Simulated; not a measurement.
Task: These are the eigenvalues of the occupied orbitals of an atom or ion with whole-number occupations (eV). Calculated with a radial shooting solver on a logarithmic mesh with Libxc functionals: scalar-relativistic Kohn-Sham, SCAN, spin-unpolarised, spherical densities, finite nucleus; meta-GGA in the generalised Kohn-Sham scheme; Fermi nuclear charge, rms radius of each element as measured or else 0.836 A^(1/3) + 0.57 fm.

| orbital | eigenvalue |
|---|---|
| 1s | -116084.3 |
| 2s | -21774.21 |
| 2p | -18104.26 |
| 3s | -5543.198 |
| 3p | -4519.891 |
| 3d | -3626.851 |
| 4s | -1449.869 |
| 4p | -1114.243 |
| 4d | -774.0448 |
| 4f | -414.7949 |
| 5s | -352.5747 |
| 5p | -249.0228 |
| 5d | -138.5379 |
| 6s | -84.9801 |
| 6p | -58.7680 |
| 5f | -39.2876 |

Which element is it, and in what charge state? The configuration may be excited.

Result: Z = 92, uranium, charge +4: U4+ in [Rn] 5f2. The list shows which subshells hold electrons but not how many an open one holds; the 1s level, -4266 hartree, gives Z - s = 92.4 by -(Z - s)^2/2, which with screening and relativity narrows Z to a few neighbours, and the depths of the outer levels then fix element, charge and occupations together.

The calculation behind this took 0.22 s on one thread (processor not recorded).
